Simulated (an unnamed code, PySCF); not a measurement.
System: InCl₂ (charge +1, singlet). SMILES: [Cl][In+][Cl]
Coordinates optimised at B3LYP-D3(BJ)/def2-TZVP (unnamed code):
```xyz
3

In     0.0000     0.0000     0.0000
Cl     0.0000     0.0000     2.2242
Cl     0.0000     0.0000    -2.2242
```
Charge +1, spin multiplicity 1.

Quantity: vertical electron affinity (to the doublet state of charge +0; a negative value means that the extra electron is unbound and the number depends on the basis; each state is the SCF solution reached for its spin), in eV. Frozen core in correlated methods unless marked; unrestricted references for open shells; no spin-orbit coupling. The frozen core is the preceding noble-gas configuration, with the filled d and f shells of earlier blocks. Elements after Kr use the def2 effective core potentials (scalar-relativistic). CBS(X,Y): correlation extrapolated as X^-3; Hartree-Fock from the larger set. [CCSD(T)-MP2]/basis is that difference in the basis named.

```json
[
 {"level": "HF/def2-SVPD", "program": "unnamed code", "vertical electron affinity (eV)": "6.53"},
 {"level": "HF/def2-TZVPPD", "program": "unnamed code", "vertical electron affinity (eV)": "6.35"},
 {"level": "HF/def2-QZVPPD", "program": "unnamed code", "vertical electron affinity (eV)": "6.32"},
 {"level": "PBE/def2-TZVPD", "program": "unnamed code", "vertical electron affinity (eV)": "7.27"},
 {"level": "r2SCAN/def2-TZVPD", "program": "unnamed code", "vertical electron affinity (eV)": "7.28"},
 {"level": "PBE0/def2-TZVPD", "program": "unnamed code", "vertical electron affinity (eV)": "7.25"},
 {"level": "BHLYP/def2-TZVPD", "program": "unnamed code", "vertical electron affinity (eV)": "7.19"},
 {"level": "M06-2X/def2-TZVPD", "program": "PySCF", "vertical electron affinity (eV)": "7.14"},
 {"level": "CAM-B3LYP/def2-TZVPD", "program": "unnamed code", "vertical electron affinity (eV)": "7.36"},
 {"level": "wB97M-V/def2-TZVPD", "program": "unnamed code", "vertical electron affinity (eV)": "7.13"},
 {"level": "wB97X-V/def2-TZVPD", "program": "unnamed code", "vertical electron affinity (eV)": "7.13"},
 {"level": "B2PLYP/def2-TZVPD", "program": "unnamed code", "vertical electron affinity (eV)": "7.09"},
 {"level": "MP2/def2-TZVPPD", "program": "unnamed code", "vertical electron affinity (eV)": "6.76"},
 {"level": "RI-MP2/def2-QZVPPD", "program": "unnamed code", "vertical electron affinity (eV)": "6.80"},
 {"level": "SCS-MP2/def2-SVPD", "program": "unnamed code", "vertical electron affinity (eV)": "6.75"},
 {"level": "SCS-MP2/def2-TZVPPD", "program": "unnamed code", "vertical electron affinity (eV)": "6.68"},
 {"level": "CCSD/def2-SVPD", "program": "unnamed code", "vertical electron affinity (eV)": "6.83"},
 {"level": "CCSD(T)/def2-SVPD", "program": "unnamed code", "vertical electron affinity (eV)": "6.84"},
 {"level": "CCSD(T)/def2-TZVPPD", "program": "unnamed code", "vertical electron affinity (eV)": "6.79"},
 {"level": "RI-MP2/CBS(def2-TZVPPD,def2-QZVPPD)+[CCSD(T)-MP2]/def2-SVPD", "program": "unnamed code", "vertical electron affinity (eV)": "6.86"}
]
```
